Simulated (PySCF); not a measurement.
Al2O, neutral, multiplicity 1. Atoms are numbered in the order given.

```xyz
3

Al     0.0000     0.0000     1.7067
O      0.0000     0.0000     0.0000
Al     0.0000     0.0000    -1.7067
```
Charge 0, spin multiplicity 1.

Geometry optimised at r2SCAN-D4/def2-TZVP.

Computed with r2SCAN/def2-TZVPD (PySCF).

Mulliken values depend strongly on the basis, most of all with diffuse functions as here. ESP charges are fitted to the potential on shells at 1.4 to 2.0 van der Waals radii. Atomic charges (e):

| atom | meta-Löwdin | IAO | ESP fit | Mulliken |
|---|---|---|---|---|
| Al1 | (withheld) | 0.44 | -0.13 | -0.19 |
| O2 | (withheld) | -0.88 | 0.27 | 0.39 |
| Al3 | (withheld) | 0.44 | -0.13 | -0.19 |

Problem. Complete the blanks. (An estimate is asked for; the answer gives what the named calculation found.)

Solution. 
- Al1, meta-Löwdin: 0.41
- O2, meta-Löwdin: -0.82
- Al3, meta-Löwdin: 0.41
